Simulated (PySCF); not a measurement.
Calculation: B3LYP-D3(BJ)/def2-TZVP // TPSS-D3(BJ)/def2-SVP (PySCF). All species are isolated molecules in the gas phase. One relaxed conformer stands for a flexible species; it need not be the lowest. B3LYP has the VWN-RPA correlation part, as in Gaussian. 

Reference species: [Ti(NH2)4] (neutral, multiplicity 1).

```json
{
 "LUMO": "-0.99 eV",
 "HOMO–LUMO gap": "5.56 eV",
 "coordination_number": "4"
}
```

Changed species: [Ti(NH2)(CH3)3] (3 of 4 NH2 replaced by CH3; the reference has 0 of 4 NH2 replaced by CH3).

Task: Predict the effect on the LUMO, HOMO–LUMO gap and coordination number.

Result: the LUMO drops by 0.68 eV, to -1.67 eV; the HOMO–LUMO gap decreases by 0.18 eV, to 5.38 eV; the coordination number stays essentially unchanged.
